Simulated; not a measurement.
Mn II, configuration [Ne] 3s2 3p5.75 3d5 4s1 4f0.25 (fractional occupations, a model configuration).

Method: non-relativistic Kohn-Sham, LDA (Slater exchange, Perdew-Wang correlation), spin-polarised, spherical densities, point nucleus; open shells are filled with parallel spins first; computed with a radial shooting solver on a logarithmic mesh with Libxc functionals.

Energy parts (eV):
| part | energy |
|---|---|
| total | -31233.708 |
| kinetic | 31195.921 |
| electron-nucleus | -74022.403 |
| Hartree | 12935.832 |
| exchange-correlation | -1343.058 |

Orbitals (lengths in bohr, moments of r in powers of bohr; <r^-3> diverges for s and p1/2; r(max) is where P^2 peaks; r(90%) holds 90 % of the orbital's charge):
orbital,occ.,eigenvalue (eV),<r^4>,r(max),<r^-3>,r(90%)
1s up,1,-6370.922,0.00006639,0.04061,-,0.110
1s down,1,-6370.734,0.00006638,0.04061,-,0.110
2s up,1,-743.1252,0.01567,0.2358,-,0.439
2s down,1,-740.5585,0.01552,0.2356,-,0.438
2p up,3,-639.5446,0.01179,0.1895,403.3,0.408
2p down,3,-637.5193,0.01165,0.1893,404.9,0.407
3s up,1,-97.0811,1.178,0.7430,-,1.29
3s down,1,-91.4494,1.208,0.7443,-,1.29
3p up,3,-67.4772,1.621,0.7528,50.39,1.39
3p down,2.75,-61.9549,1.694,0.7550,49.40,1.41
3d up,5,-20.0505,6.670,0.7467,4.392,1.93
3d down,0,-14.9329,9.522,0.7591,4.120,2.08
4s up,1,-14.4036,101.8,2.301,-,3.93
4s down,0,-11.8393,139.0,2.404,-,4.25
4f up,0.25,-1.7617,31630,10.76,0.001468,16.6
4f down,0,-1.6377,38010,11.24,0.001177,17.3

The highest occupied level is 4f up at -1.762 eV. The configuration is held as typed, so some empty levels lie below it. Virial ratio -V/T = 2.00121. Summed over all electrons, <r^2> = 61.51 bohr^2, which gives a Langevin (diamagnetic) susceptibility term of -48.7 x 10^-6 cm^3/mol. The electron density at the nucleus is 1.052e+04 e/bohr^3.

Cost: the calculation behind this took 0.1 s (wall time) on one thread (processor not recorded).
